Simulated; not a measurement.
Values are calculated unless marked as measured or tabulated.
Neutral mendelevium inside a hard spherical wall (all orbitals vanish at R), configuration held at [Rn] 5f13 7s2 and not refilled when levels cross. Level of theory: scalar-relativistic Kohn-Sham, PBE, spin-polarised, spherical densities, point nucleus; open shells are filled with parallel spins first (spin-orbit coupling, left out, can overturn this in heavy ions) (a radial shooting solver on a logarithmic mesh with Libxc functionals). Eigenvalues in eV for spin up, with the zero of energy where the potential of the charges vanishes at infinity; a dash marks a level that is unbound or too diffuse for the functional's potential to be trusted. A positive occupied level is held by the wall or, in an anion where self-interaction has pushed it up, behind a barrier. The pressure on the wall is -dE/dV.

R (bohr)  E (hartree)  kinetic (hartree)    e(6s)    e(6p)   e(5f)   e(7s)  e(7p, empty)  e(6d, empty)  pressure (GPa)
free      -35654.0108          44093.917  -62.266  -25.427  -5.666  -4.106             -        -0.394               0
20        -35654.0108          44093.917  -62.266  -25.427  -5.666  -4.106        -0.810        -0.393        < 0.0001
15        -35654.0108          44093.917  -62.265  -25.426  -5.665  -4.105        -0.784        -0.381        < 0.0001
12        -35654.0106          44093.919  -62.246  -25.408  -5.647  -4.091        -0.672        -0.333         0.00329
8         -35653.9994          44094.010  -61.783  -24.951  -5.191  -3.668         0.543         0.275           0.407
7         -35653.9805          44094.130  -61.312  -24.491  -4.726  -3.152         1.693         0.850            1.42
6         -35653.9294          44094.404  -60.455  -23.667  -3.879  -2.016         3.997         1.932            5.29
4         -35653.2784          44097.379  -55.396  -18.988   1.311   8.161        21.658         9.080             137
3         -35650.8440          44108.136  -45.277   -8.890  12.540  35.539        61.762        24.805            1390
2         -35630.9066          44185.426   -0.413   46.482  61.108  182.93        245.19        104.31           31700
1.5       -35568.1751          44405.741   108.16   187.94  151.28  502.82        612.47        286.38          264000

Run times: 11 timed runs behind this needed 0.34 to 0.44 s of wall time each (median 0.41 s), on one thread (processor not recorded).
